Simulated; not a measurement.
Values are calculated unless marked as measured or tabulated.
Initial-state core-level shifts of neutral californium when its valence configuration changes from [Rn] 5f10 7s2. Code: a radial shooting solver on a logarithmic mesh with Libxc functionals. Model: Dirac Kohn-Sham, PBEsol, spin-unpolarised, spherical densities, point nucleus; open shells are shared between the two j in proportion to 2j + 1. Shifts are changes of the shell-averaged eigenvalues in eV (positive: less bound).

valence,1s,3p,4f,5d
5f8 6d2 7s2,-10.085,-11.289,-11.250,-10.312
5f6 6d4 7s2,-21.014,-23.849,-23.655,-21.099
5f9 6d1 7s2,-4.968,-5.508,-5.502,-5.121
5f8 6d1.5 7s2 7p0.5,-11.432,-12.650,-12.610,-11.685
5f10 7s1 7p1,-1.731,-1.692,-1.694,-1.712
5f10 7p2,-3.275,-3.196,-3.200,-3.235
5f9 6d1 7s1 7p1,-6.583,-7.094,-7.089,-6.713
5f8 6d1 7s2 7p1,-12.819,-14.053,-14.012,-13.099

Cost: 9 timed runs behind this took 0.29 to 0.37 s of wall time each (median 0.31 s), on one thread (processor not recorded).
